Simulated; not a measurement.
`CC(C)(C)[O][Ge][Cl]` → `[OH][Ge][Cl]` + isobutene at 500 K and 1 bar (alkene loss).

Program: an electronic-structure code. Geometries: PBE0-D4/def2-TZVP. ΔE: electronic, gas phase. CCSD(T)/CBS adds triple-zeta CCSD(T) − MP2 to the extrapolated MP2 energy (def2 sets, frozen cores). This one scheme is used for every species. For Ge outer-core shells are correlated without core-valence functions, which leaves a few kJ/mol of doubt a bond. Scalar relativity is left out up to krypton. One conformer a species, not always the lowest.

| species | CCSD(T)/CBS energy (Eh) | H − E (kJ/mol) | S (J/(mol·K)) |
| --- | --- | --- | --- |
| `CC(C)(C)[O][Ge][Cl]` | -2768.77263 | 396.9 | 497.5 |
| `[OH][Ge][Cl]` | -2611.73425 | 64.8 | 325.3 |
| `C=C(C)C` | -157.01236 | 321.4 | 344.6 |

H − E and S are ideal-gas, rigid-rotor, harmonic terms from PBE0-D4/def2-TZVP, for one conformer and one mirror image of each species. 1 Eh = 2625.50 kJ/mol, R = 8.31446 J/(mol·K).

**Question.** By hand: ΔE, ΔH, ΔS and ΔG.

**Answer.** ΔE = (-2611.73425) + (-157.01236) − (-2768.77263) = 0.02602 Eh = 68.3 kJ/mol. Δ(H − E) = 64.8 + 321.4 − 396.9 = -10.7, so ΔH = 57.6 kJ/mol. ΔS = 325.3 + 344.6 − 497.5 = 172.4 J/(mol·K). ΔG = 57.6 − 500 × (172.4)/1000 = -28.6 kJ/mol.

**Question.** By hand: the equilibrium constant, and the temperature at which ΔG would vanish if ΔH and ΔS stayed fixed.

**Answer.** log₁₀ K = −ΔG/(RT ln 10) = 3.0. ΔG = 0 at ΔH/ΔS = 334 K.

The number of gas molecules changes by +1, which sets the sign of ΔS. A doubt of 5 kJ/mol in ΔE shifts log₁₀ K by 0.5 here. Other conformers and mirror images would add mixing entropy, several J/(mol·K) or more a flexible species. These are equilibria of isolated gas molecules and say nothing of rates. Largest T1 diagnostic: 0.014 (customary marks: 0.02 for closed shells, 0.045 for open ones).

Wall-clock times of runs on species here (4 to 16 atoms): PBE0-D4/def2-TZVP relaxation (3 runs), 13 to 32 s each on 2 to 4 threads, plus one NVIDIA H100 GPU for one of the runs; PBE0-D4/def2-TZVP vibrational analysis (3 runs), 82 s to 2.3 min each on 2 to 4 threads, plus one NVIDIA H100 GPU for one of the runs. They ran on AMD EPYC 7R13 or Arm Neoverse V1 (where recorded). Some hosts and some GPUs were shared, so the times are rough. The program was a development build.
